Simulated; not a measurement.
Task: Spin polarisation of the 4d4 shell in neutral niobium. Start: [Kr] 4d(up 2, down 2) 5s(up 0.5, down 0.5); electrons of 4d are moved from spin down to spin up, other shells keep equal spins. All-electron calculation, scalar-relativistic Kohn-Sham, PBE, spin-polarised, spherical densities, point nucleus. Program: a radial shooting solver on a logarithmic mesh with Libxc functionals. Estimate the energy gained and the exchange splitting at a moment of 4 Bohr magnetons.

Result: At moment 4 the spin-polarisation energy is -2.255 eV and the 4d exchange splitting 2.225 eV, that is 0.556 eV per Bohr magneton; E = -I m^2/4 would give I = 0.564 eV.

Run times: of two timed runs behind this, the shorter took 0.31 s of wall time and the longer 0.35 s, on one thread (processor not recorded).
